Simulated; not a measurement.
Species: Hg4+. Configuration: [Kr] 4d10 4f14 5s2 5p5 5d8 6d1 (not the ground configuration). Method: scalar-relativistic Kohn-Sham, SCAN, spin-polarised, spherical densities, finite nucleus; open shells are filled with parallel spins first (spin-orbit coupling, left out, can overturn this in heavy ions); meta-GGA in the generalised Kohn-Sham scheme; Fermi nuclear charge, rms radius 5.4648 fm; computed with a radial shooting solver on a logarithmic mesh with Libxc functionals.

Unscreened Slater integrals over Kohn-Sham orbitals (hartree). They are taken over the spin-up orbitals.

| integral | value |
|---|---|
| F0(6d,6d) | 0.27254 |
| F2(6d,6d) | 0.15079 |
| F4(6d,6d) | 0.10390 |
| F0(6d,5d) | 0.34120 |
| F2(6d,5d) | 0.087175 |
| F4(6d,5d) | 0.040050 |
| G0(6d,5d) | 0.019069 |
| G2(6d,5d) | 0.025183 |
| G4(6d,5d) | 0.021225 |
| F0(6d,5p) | 0.34970 |
| F2(6d,5p) | 0.071770 |
| G1(6d,5p) | 0.034835 |
| G3(6d,5p) | 0.025487 |
| F0(6d,4f) | 0.36627 |
| F2(6d,4f) | 0.035039 |
| F4(6d,4f) | 0.014457 |
| G1(6d,4f) | 0.0089591 |
| G3(6d,4f) | 0.0092955 |
| G5(6d,4f) | 0.0077134 |
| F0(5d,5d) | 0.70239 |
| F2(5d,5d) | 0.37259 |
| F4(5d,5d) | 0.25073 |
| F0(5d,5p) | 0.77578 |
| F2(5d,5p) | 0.39829 |
| G1(5d,5p) | 0.48703 |
| G3(5d,5p) | 0.30481 |
| F0(5d,4f) | 0.89526 |
| F2(5d,4f) | 0.22542 |
| F4(5d,4f) | 0.10754 |
| G1(5d,4f) | 0.072207 |
| G3(5d,4f) | 0.070287 |
| G5(5d,4f) | 0.056922 |
| F0(5p,5p) | 0.88490 |
| F2(5p,5p) | 0.47994 |
| F0(5p,4f) | 1.0871 |
| F2(5p,4f) | 0.33992 |
| G2(5p,4f) | 0.12499 |
| G4(5p,4f) | 0.10732 |
| F0(4f,4f) | 1.8972 |
| F2(4f,4f) | 0.94758 |
| F4(4f,4f) | 0.60463 |
| F6(4f,4f) | 0.43801 |

Derived for the open shells (J is the average intra-shell exchange parameter used in DFT+U). 5p: J = F2/5 = 0.09599 hartree. 5d: Racah B = F2/49 - 5 F4/441 = 0.004761 hartree, C = 35 F4/441 = 0.01990 hartree, C/B = 4.18, F4/F2 = 0.673, J = (F2 + F4)/14 = 0.04452 hartree. 6d: Racah B = F2/49 - 5 F4/441 = 0.001899 hartree, C = 35 F4/441 = 0.008246 hartree, C/B = 4.34, F4/F2 = 0.689, J = (F2 + F4)/14 = 0.01819 hartree.

The calculation behind this needed 0.27 s (wall time) on one thread (processor not recorded).
